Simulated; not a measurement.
Values are calculated unless marked as measured or tabulated.
The seaborgium ion Sg8+, configuration [Rn] 5f12. Level of theory: Dirac Kohn-Sham, exchange-only PBE, spin-unpolarised, spherical densities, finite nucleus; open shells fill j = l - 1/2 first; Fermi nuclear charge, rms radius 5.97 fm (estimated from 0.836 A^(1/3) + 0.57 fm) (a radial shooting solver on a logarithmic mesh with Libxc functionals).

X-ray form factor f0, the Fourier transform of the density (f0(0) = 98):

sin(theta)/lambda (1/angstrom),f0 (electrons)
0.05,97.394
0.1,95.632
0.15,92.873
0.2,89.346
0.25,85.314
0.3,81.030
0.4,72.522
0.5,64.908
0.6,58.514
0.8,48.845
1,41.936
1.25,35.521
1.5,30.497
2,22.685

The calculation behind this took 0.28 s of wall time on one thread (processor not recorded).
